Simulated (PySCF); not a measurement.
Compound: Cu(PH3)(vinyl), C2H6CuP (singlet state).
Geometry (PBE0-D3(BJ)/def2-SVP, Å), atoms numbered from 1 in this order:
```
atom  x, y, z in Å
Cu1   -0.0656   -0.3567    0.2086
P2    -0.0720   -0.3380    2.4280
H3     1.1227   -0.0434    3.1361
H4    -0.4346   -1.5047    3.1510
H5    -0.9212    0.5750    3.1074
C6    -0.0634   -0.3323   -1.6978
C7     0.2071    0.7398   -2.4607
H8    -0.3031   -1.2457   -2.2689
H9     0.4626    1.7209   -2.0381
H10    0.1921    0.7083   -3.5612
```

The closed-shell ground state was solved at several levels (PySCF, density fitting, gas phase, non-relativistic).

| level | basis functions | HOMO (eV) | LUMO (eV) | gap (eV) | dipole (D) |
| --- | --- | --- | --- | --- | --- |
| PBE0/pcSseg-1 (pcSseg-2 on Cu) | 161 | -5.93 | -0.48 | 5.45 | 6.06 |
| CAM-B3LYP/def2-SVPD | 146 | -7.29 | 0.18 | 7.47 | 6.12 |
| PBE/pcSseg-1 (pcSseg-2 on Cu) | 161 | -4.86 | -1.34 | 3.52 | 5.48 |

Problem. What might B3LYP/pcSseg-1 (pcSseg-2 on Cu) (161 basis functions) give for the same quantities?

Solution. HOMO -5.78 eV, LUMO -0.68 eV, gap 5.10 eV, dipole 5.89 D.

Problem. Over all these levels, which gives the widest orbital gap and which the narrowest?

Solution. CAM-B3LYP/def2-SVPD (range-separated hybrid) has the widest, 7.47 eV, and PBE/pcSseg-1 (pcSseg-2 on Cu) (GGA) the narrowest, 3.52 eV. Functional and basis both differ between the two, so the spread mixes both effects.

Problem. In the pcSseg-1 (pcSseg-2 on Cu) basis, how does the gap go with the fixed share of exact exchange?

Solution. PBE (0 %) 3.52 eV; B3LYP (20 %) 5.10 eV; PBE0 (25 %) 5.45 eV. Each rise in the share widens the gap here.

Problem. How far do the dipole and the HOMO energy spread over the levels?

Solution. The dipole runs from 5.48 to 6.12 D (mean 5.89 D) and the HOMO from -7.29 to -4.86 eV.

Wall times with 10 atoms in the input: B3LYP/pcSseg-1 Cu:pcSseg-2 NMR shielding, 15 s; PBE0/pcSseg-1 Cu:pcSseg-2 NMR shielding, 24 s; PBE/pcSseg-1 Cu:pcSseg-2 NMR shielding, 26 s; TDDFT CAM-B3LYP/def2-SVPD, 28 s. They ran on one thread of Arm Neoverse V1. The times give a sense of scale, and aren't a controlled comparison. The hosts were shared with other jobs.
